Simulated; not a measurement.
Ionisation ladder of chromium, from Cr to Cr9+. Each ion is in the ground configuration listed by NIST, and IE = E(next ion) - E(this ion). All-electron calculation, non-relativistic Kohn-Sham, TPSS, spin-polarised, spherical densities, point nucleus; open shells are filled with parallel spins first; meta-GGA in the generalised Kohn-Sham scheme. Program: a radial shooting solver on a logarithmic mesh with Libxc functionals.

| species | configuration | E (hartree) | IE, Delta-SCF (eV) | -e(HOMO) (eV) | HOMO | <r> HOMO (bohr) | IE, NIST (eV) | kind | error (eV) |
|---|---|---|---|---|---|---|---|---|---|
| Cr | [Ar] 3d5 4s1 | -1044.49189 | 7.085 | 3.750 | 3d up | 1.46 | 6.767 | exp. | +0.319 |
| Cr+ | [Ar] 3d5 | -1044.23152 | 17.208 | 10.829 | 3d up | 1.37 | 16.486 | exp. | +0.722 |
| Cr2+ | [Ar] 3d4 | -1043.59913 | 32.110 | 24.161 | 3d up | 1.20 | 30.96 | exp. | +1.151 |
| Cr3+ | [Ar] 3d3 | -1042.41910 | 49.669 | 40.496 | 3d up | 1.09 | 49.16 | semi-emp. | +0.509 |
| Cr4+ | [Ar] 3d2 | -1040.59379 | 69.393 | 59.200 | 3d up | 1.01 | 69.46 | semi-emp. | -0.067 |
| Cr5+ | [Ar] 3d1 | -1038.04364 | 90.960 | 79.893 | 3d up | 0.950 | 90.635 | exp. | +0.325 |
| Cr6+ | [Ar] | -1034.70092 | 160.58 | 148.75 | 3p | 0.874 | 160.3 | semi-emp. | +0.3 |
| Cr7+ | [Ne] 3s2 3p5 | -1028.79969 | 184.56 | 172.50 | 3p down | 0.854 | 184.8 | semi-emp. | -0.2 |
| Cr8+ | [Ne] 3s2 3p4 | -1022.01711 | 208.70 | 196.66 | 3p down | 0.835 | 209.5 | semi-emp. | -0.8 |
| Cr9+ | [Ne] 3s2 3p3 | -1014.34744 | 242.78 | 229.46 | 3p up | 0.811 | 244.5 | semi-emp. | -1.7 |

Reference values: NIST Atomic Spectra Database (exp. = measured, semi-emp. = semi-empirical, theory = theoretical value adopted there). The ionisation energy per charge of the ion left behind rises most, in proportion, at Cr6+ ([Ar]), from 15.160 to 22.940 eV. Against the entries that are not theoretical the mean signed error is +1.3 % and the largest +4.7 %. Open shells are spherical and high-spin; term and fine-structure splittings are not resolved.

Cost: 11 timed runs behind this needed 0.09 to 3.7 s of wall time each (median 0.12 s), on one thread (processor not recorded).
